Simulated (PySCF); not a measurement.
**Dipole response of Po (polonium, neutral)**

[Xe] 4f14 5d10 6s2 6p4, high-spin 3P determinant. Calculation: PySCF 2.14, in aug-cc-pVTZ-PP with ECP60MDF; scalar relativity through the core potential. Coupled (time-dependent) response in atomic units; α is the mean over directions.

| method | mean α (bohr³) | α xx, yy, zz | C₆ (like pair) | S(−4) |
| --- | --- | --- | --- | --- |
| UHF | 44.61 | 41.31, 51.21, 41.31 | 538.4 | 462.7 |
| PBE | 48.97 | 44.95, 56.99, 44.95 | 599.2 | 615.7 |
| PW91 | 48.51 | 44.63, 56.27, 44.63 | 592.7 | 596.6 |
| BP86 | 48.96 | 44.93, 57.01, 44.93 | 597.5 | 620.3 |

S(−4) is the Cauchy moment in α(ω) = α(0) + S(−4) ω² + …

Reference α: 44 ± 4 bohr³ (recommended; Schwerdtfeger and Nagle, table of static dipole polarizabilities (2023 update)). Published C₆: 424.0 (Gould and Bucko (2016)).

Spin-orbit coupling is absent.

α(iu) at BP86:

| u (hartree) | α(iu) (bohr³) |
| --- | --- |
| 0 | 48.96 |
| 0.0500 | 47.48 |
| 0.100 | 43.70 |
| 0.200 | 34.09 |
| 0.300 | 25.91 |
| 0.500 | 15.80 |
| 0.750 | 9.694 |
| 1.00 | 6.628 |
| 1.50 | 3.766 |
| 2.00 | 2.473 |
| 3.00 | 1.315 |
| 5.00 | 0.5495 |

A single London oscillator, α(iu) = α/(1 + u²/ω²), gives C₆ = (3/4) ω α². Matching the computed C₆ needs ω = 4 × 597.5 / (3 × 48.96²) = 0.332 hartree.

The components differ because the open shell of this determinant is not spherical; for a pure term their mean is the scalar polarisability.

Energies and moments cover only the electrons outside the core potential. Spin-orbit coupling is strong in this species (close to jj coupling), so the high-spin LS determinant is a model state, not a physical level.
